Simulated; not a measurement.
Values are calculated unless marked as measured or tabulated.
Rb V, configuration [Ar] 3d10 4s2 4p3.

Level of theory: scalar-relativistic Kohn-Sham, BLYP, spin-polarised, spherical densities, finite nucleus; open shells are filled with parallel spins first (spin-orbit coupling, left out, can overturn this in heavy ions); Fermi nuclear charge, rms radius 4.2036 fm (a radial shooting solver on a logarithmic mesh with Libxc functionals).

Energy parts (eV):
total: -81012.028
kinetic: 82976.839
electron-nucleus: -193530.179
Hartree: 32253.592
exchange-correlation: -2712.280

Orbitals (lengths in bohr, moments of r in powers of bohr; <r^-3> diverges for s and p1/2):
\begin{tabular}{lrrrr}
orbital & occ. & eigenvalue (eV) & <r^-3> & <r^4> \\ \hline
1s up & 1 & -15090.70 & - & 0.00001234 \\
1s down & 1 & -15090.35 & - & 0.00001234 \\
2s up & 1 & -2061.522 & - & 0.002399 \\
2s down & 1 & -2061.319 & - & 0.002399 \\
2p up & 3 & -1834.011 & 1645 & 0.001730 \\
2p down & 3 & -1833.678 & 1645 & 0.001730 \\
3s up & 1 & -349.9945 & - & 0.1410 \\
3s down & 1 & -349.5521 & - & 0.1404 \\
3p up & 3 & -276.9987 & 250.1 & 0.1647 \\
3p down & 3 & -276.5032 & 250.1 & 0.1634 \\
3d up & 5 & -156.1531 & 31.07 & 0.2320 \\
3d down & 5 & -155.5792 & 31.18 & 0.2258 \\
4s up & 1 & -79.7718 & - & 6.426 \\
4s down & 1 & -76.3188 & - & 6.597 \\
4p up & 3 & -61.7675 & 32.69 & 10.16 \\
4p down & 0 & -58.3745 & 32.42 & 10.91 \\
4d up & 0 & -36.2173 & 2.812 & 30.92 \\
4d down & 0 & -33.6569 & 2.494 & 37.91 \\
5s up & 0 & -30.4362 & - & 132.1 \\
5p up & 0 & -24.9896 & 8.441 & 215.3 \\
\end{tabular}

The highest occupied level is 4p up at -61.767 eV. Summed over all electrons, <r^2> = 18.02 bohr^2, which gives a Langevin (diamagnetic) susceptibility term of -14.3 x 10^-6 cm^3/mol. For comparison, the ionisation energy in NIST's Atomic Spectra Database is 68.4 eV (theoretical). In exact Kohn-Sham theory the highest level is minus the ionisation energy, but local and semilocal functionals leave it too shallow, through self-interaction and a potential that decays too fast; potentials with the right tail come closer. The spin density at the nucleus is -1.2018 e/bohr^3 (1s -0.7008, 2s 0.1952, 3s 0.2024, 4s -0.8985). The density falls to 0.001 e/bohr^3 at r = 3.02 bohr.

Run time: the calculation behind this needed 0.23 s on one thread (processor not recorded).
